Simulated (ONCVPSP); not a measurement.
**PBE ONCV dataset for palladium, scalar-relativistic all-electron reference.**

ONCVPSP 4.0.1 input, shortened (lines: element, Z, core and valence counts, functional; n l f; lmax; l rc ep ncon nbas qcut; lloc lpopt rc5 dvloc0; l nproj debl; icmod fcfact rcfact), PBE, scalar-relativistic:

```
  Pd 46.00    6    3        4      upf
    1    0    2.00
    2    0    2.00
    2    1    6.00
    3    0    2.00
    3    1    6.00
    3    2   10.00
    4    0    2.00
    4    1    6.00
    4    2    8.00
    2
    0    1.10    0.00    3    6    7.40
    1    1.05    0.00    3    7    9.30
    2    1.60    0.00    3    8    8.60
    4    5    0.95    0.00
    0    1    1.50
    1    2    1.10
    2    1    3.30
    3    3.75    1.55
```

In the p channel the program set the typed energies aside and used -2.796, 0.250 Ha.

All-electron outer shells of the reference configuration (PBE, scalar-relativistic, ld1.x):

| shell | level (eV) | outermost node (bohr) | outermost maximum (bohr) |
| --- | --- | --- | --- |
| 4s | -110.48 | 0.45 | 0.85 |
| 4p | -76.10 | 0.46 | 0.91 |
| 4d | -27.33 | 0.45 | 1.07 |

Q: Estimate the cutoffs (Ha) at which the residual kinetic energy of the hardest occupied pseudo-wave falls to 1 and 0.1 mHa per electron.

A: 48 Ha and 110 Ha.

Q: What does a ghost test show?

A: Ghosts flagged at negative energy: s at -41.3 eV; no localised positive-energy state flagged. A true bound ghost makes a file unfit for plane-wave use.

Q: Which valence shell sets the plane-wave cutoff?

A: 4s: 48 Ha for 1 mHa per electron, against 39 Ha for 4p.

Q: Tests: 4s2 4p6 4d10; 4s2 4p6 4d9; 4s2 4p6 4d7; 4s2 4p6 4d6. Which has the largest error in its energy relative to the reference configuration, and how large is it?

A: 4s2 4p6 4d6, with +18 meV (all-electron minus pseudo) on +83.71 eV.

The ONCVPSP run behind this took 3 s of wall time on one thread (processor not recorded).
